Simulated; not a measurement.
Single points on `CN(C)C#CC#CC#CC#CC#CC#CC#CC#N`.

```yaml
crystal:
  periodic: [false, false, false]
  atoms:
    - {symbol: C, position_ang: [-7.419471, 1.256791, 1.190424]}
    - {symbol: N, position_ang: [-6.657330, 1.128936, -0.051212]}
    - {symbol: C, position_ang: [-7.395181, 1.287271, -1.303951]}
    - {symbol: C, position_ang: [-5.362836, 0.901044, -0.041399]}
    - {symbol: C, position_ang: [-4.129356, 0.683079, -0.032038]}
    - {symbol: C, position_ang: [-2.813908, 0.455019, -0.022018]}
    - {symbol: C, position_ang: [-1.570510, 0.240356, -0.012494]}
    - {symbol: C, position_ang: [-0.262185, 0.015829, -0.002512]}
    - {symbol: C, position_ang: [0.984894, -0.196235, 0.007066]}
    - {symbol: C, position_ang: [2.291536, -0.416983, 0.017122]}
    - {symbol: C, position_ang: [3.539515, -0.626185, 0.026761]}
    - {symbol: C, position_ang: [4.847128, -0.843360, 0.036900]}
    - {symbol: C, position_ang: [6.094231, -1.049156, 0.046614]}
    - {symbol: C, position_ang: [7.405249, -1.264286, 0.056813]}
    - {symbol: C, position_ang: [8.648663, -1.467881, 0.066522]}
    - {symbol: C, position_ang: [9.967084, -1.682878, 0.076846]}
    - {symbol: C, position_ang: [11.201561, -1.883887, 0.086524]}
    - {symbol: C, position_ang: [12.542317, -2.101668, 0.097045]}
    - {symbol: N, position_ang: [13.711906, -2.291370, 0.106206]}
    - {symbol: H, position_ang: [-7.879122, 2.266423, 1.261194]}
    - {symbol: H, position_ang: [-6.747809, 1.105898, 2.054105]}
    - {symbol: H, position_ang: [-8.230607, 0.497836, 1.225325]}
    - {symbol: H, position_ang: [-8.205235, 0.529674, -1.373167]}
    - {symbol: H, position_ang: [-7.853569, 2.298338, -1.358906]}
    - {symbol: H, position_ang: [-6.706957, 1.157398, -2.157763]}
basis:
  gaussian: {orbitals: def2-TZVP, fitting: {mean_field: def2-universal-jkfit}, initial_orbitals: start.molden}
hamiltonian: {xc: r2scan, dispersion: d4}
scf: {omitted_lower_state_checks: [starts]}
output: {forces: true, orbitals: {seedname: orbitals}}
```

The file start.molden holds the orbitals of an earlier run on this structure, at another level or in another basis.

```sh
$ dft run in.yaml --threads 8 --pin off --events-out ev --progress --plain --max-ram 19148MiB
```

It prints (some lines left out):

```
Functional definition: r2SCAN
1537 factors; integrals over basis functions are off by at most 4.3e-1 eV
mean field evaluation 1: about -20690.0291 eV, gradient 8.4e0 eV
mean field evaluation 2: about -20690.2027 eV, gradient 2.4e-1 eV
mean field evaluation 4: about -20690.2437 eV, gradient 2.9e-3 eV
mean field -20690.24365887 eV, -760.3524301128 hartree, gradient 1.4e-5 eV, S^2 0.000000; 0 other end points of the search recorded, 0 dependent functions left out
reference -20690.24368398 eV, -760.3524310354 hartree; 61, 61 occupied and 564, 564 virtual orbitals, 1537 factors
Total energy: -20690.41704402 eV, -760.3588018993 hartree
Atom 0 at    -7.419471     1.256791     1.190424 Å, force    -0.216513     0.036398     0.435621 eV/Å
Atom 1 at    -6.657330     1.128936    -0.051212 Å, force     0.582277    -0.110689     0.004422 eV/Å
Atom 2 at    -7.395181     1.287271    -1.303951 Å, force    -0.208075     0.047103    -0.435406 eV/Å
Atom 3 at    -5.362836     0.901044    -0.041399 Å, force     0.922065    -0.156442     0.007167 eV/Å
Atom 4 at    -4.129356     0.683079    -0.032038 Å, force    -0.773235     0.139531    -0.005875 eV/Å
Atom 5 at    -2.813908     0.455019    -0.022018 Å, force     0.687393    -0.118312     0.005393 eV/Å
Atom 6 at    -1.570510     0.240356    -0.012494 Å, force    -0.636209     0.108851    -0.005082 eV/Å
Atom 7 at    -0.262185     0.015829    -0.002512 Å, force     0.616432    -0.100816     0.004914 eV/Å
Atom 8 at     0.984894    -0.196235     0.007066 Å, force    -0.590576     0.099998    -0.004553 eV/Å
Atom 9 at     2.291536    -0.416983     0.017122 Å, force     0.581901    -0.095278     0.004526 eV/Å
Atom 10 at     3.539515    -0.626185     0.026761 Å, force    -0.579948     0.098837    -0.004439 eV/Å
Atom 11 at     4.847128    -0.843360     0.036900 Å, force     0.593964    -0.096285     0.004712 eV/Å
Atom 12 at     6.094231    -1.049156     0.046614 Å, force    -0.605428     0.100611    -0.004829 eV/Å
Atom 13 at     7.405249    -1.264286     0.056813 Å, force     0.632075    -0.103656     0.005023 eV/Å
Atom 14 at     8.648663    -1.467881     0.066522 Å, force    -0.677342     0.111724    -0.005255 eV/Å
Atom 15 at     9.967084    -1.682878     0.076846 Å, force     0.749193    -0.121767     0.005877 eV/Å
Atom 16 at    11.201561    -1.883887     0.086524 Å, force    -0.903050     0.147205    -0.007054 eV/Å
Atom 17 at    12.542317    -2.101668     0.097045 Å, force     0.895334    -0.144555     0.006936 eV/Å
Atom 18 at    13.711906    -2.291370     0.106206 Å, force    -1.742107     0.282097    -0.013614 eV/Å
Atom 19 at    -7.879122     2.266423     1.261194 Å, force     0.243648    -0.477829    -0.081640 eV/Å
Atom 20 at    -6.747809     1.105898     2.054105 Å, force    -0.312319     0.071481    -0.466952 eV/Å
Atom 21 at    -8.230607     0.497836     1.225325 Å, force     0.410805     0.351502    -0.066032 eV/Å
Atom 22 at    -8.205235     0.529674    -1.373167 Å, force     0.407019     0.347394     0.082593 eV/Å
Atom 23 at    -7.853569     2.298338    -1.358906 Å, force     0.240777    -0.476699     0.074399 eV/Å
Atom 24 at    -6.706957     1.157398    -2.157763 Å, force    -0.318082     0.059597     0.459147 eV/Å
Dipole moment:    -4.092685     0.698604    -0.031469 e Å
Checks for a lower state left out: starts
```

Hardware: 8 threads of Arm Neoverse V1 on a shared host. Wall time 14 s, peak host memory 1.8 GiB.

First input, but with `gaussian: {orbitals: 6-31G}`, `hamiltonian: {xc: {name: B3LYP}, dispersion: d4}`, `output: {orbitals: {seedname: orbitals}}` (abridged; 3.4 s):

```
Functional definition: B3LYP
mean field evaluation 16: about -20689.4863 eV, gradient 7.7e-3 eV
mean field -20689.48631618 eV, -760.3245982820 hartree, gradient 7.2e-5 eV, S^2 0.000000
Total energy: -20690.49501013 eV, -760.3616671010 hartree
Checks for a lower state left out: starts
```

As the first input, with `gaussian: {orbitals: def2-SVP, initial_orbitals: start.molden}`, `hamiltonian: {xc: pbe0, dispersion: d4}`, `output: {orbitals: {seedname: orbitals}}` (abridged; 5.5 s):

```
Functional definition: PBE0
mean field -20654.29781397 eV, -759.0314446776 hartree, gradient 6.4e-5 eV, S^2 0.000000
Total energy: -20654.83851424 eV, -759.0513150459 hartree
Checks for a lower state left out: starts
```

First input, but with `gaussian: {orbitals: STO-3G}`, `hamiltonian: {xc: hf}`, `output: {orbitals: {seedname: orbitals}}` (abridged; 0.95 s):

```
Functional definition: HF
mean field evaluation 16: about -20305.9611 eV, gradient 8.5e-2 eV
mean field -20305.96133072 eV, -746.2303150289 hartree, gradient 1.4e-5 eV, S^2 0.000000
Total energy: -20305.96133072 eV, -746.2303150289 hartree
Checks for a lower state left out: starts
```

The first input with `gaussian: {orbitals: def2-SVP, initial_orbitals: start.molden}`, `correlation: {method: mp2}`, `output: {orbitals: {seedname: orbitals}}` and without the key `hamiltonian` (abridged; 25 s):

```
Functional definition: HF
mean field -20546.93163302 eV, -755.0858103031 hartree, gradient 2.3e-6 eV, S^2 0.000000; unrestricted orbitals would lower it
mean field evaluation 16: about -20549.3841 eV, gradient 3.9e0 eV
unrestricted determinant -20550.48646768 eV, -755.2164480673 hartree, S^2 4.6053
19 core orbitals not correlated: weight in the atoms' cores, before any rotation towards them, 1.000 or more for the frozen orbitals, at most 0.000 for the correlated occupied ones
second order -68.28577624 eV of doubles, -0.00000000 eV of singles
Total energy: -20615.21740927 eV, -757.5952662943 hartree
Checks for a lower state left out: starts
```

Geometry: PBE-D4/def2-SVP.

B3LYP takes the VWN-RPA correlation. Correlated methods freeze 19 core orbitals. Single mean-field runs in def2-TZVP are fitted with def2-universal-jkfit. The restricted singlet is unstable towards broken spin symmetry in Hartree–Fock (as tested in another run); at HF/STO-3G this wasn't settled. At MP2/def2-SVP the restricted singlet (for correlated methods, its reference) is unstable: a solution with broken spin symmetry lies lower.
